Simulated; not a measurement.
All-electron atom: Se in [Ar] 3d10 4s2 4p4 (the NIST ground configuration).

Calculated with a radial shooting solver on a logarithmic mesh with Libxc functionals: Dirac Kohn-Sham, PBE, spin-unpolarised, spherical densities, point nucleus; open shells fill j = l - 1/2 first.

Energy parts (hartree):
| part | energy |
|---|---|
| total | -2430.12024 |
| kinetic | 2488.39342 |
| electron-nucleus | -5867.65321 |
| Hartree | 1037.04432 |
| exchange-correlation | -87.90476 |

Orbitals (lengths in bohr, moments of r in powers of bohr):
orbital  occ.  eigenvalue (hartree)       <r^4>      <r>  small-component weight
1s1/2       2             -459.3987  0.00001763  0.04408                1.52e-02
2s1/2       2             -59.03273    0.003544   0.1957                2.98e-03
2p1/2       2             -52.95633    0.002455   0.1685                2.97e-03
2p3/2       4             -51.42167    0.002643   0.1723                2.91e-03
3s1/2       2              -7.83981      0.2300   0.5739                7.06e-04
3p1/2       2              -5.76212      0.2712   0.5824                6.54e-04
3p3/2       4              -5.54631      0.2912   0.5930                6.36e-04
3d3/2       4              -1.96768      0.5516   0.6281                5.13e-04
3d5/2       6              -1.93481      0.5675   0.6325                5.08e-04
4s1/2       2              -0.63303       22.74    1.797                9.54e-05
4p1/2       2              -0.24697       69.65    2.271                6.08e-05
4p3/2       2              -0.23322       76.61    2.323                5.83e-05

The highest occupied level is 4p3/2 at -6.346 eV. The density falls to 0.001 e/bohr^3 at r = 4.28 bohr. Summed over all electrons, <r^2> = 40.93 bohr^2, which gives a Langevin (diamagnetic) susceptibility term of -32.4 x 10^-6 cm^3/mol. For comparison, the ionisation energy in NIST's Atomic Spectra Database is 9.752 eV (measured). In exact Kohn-Sham theory the highest level is minus the ionisation energy, but local and semilocal functionals leave it too shallow, through self-interaction and a potential that decays too fast; potentials with the right tail come closer.

Beside tabulated values, note that spin-unpolarised runs miss the spin-polarisation part of the exchange energy of open shells.

The run behind this took 0.12 s (wall time) on one thread (processor not recorded).
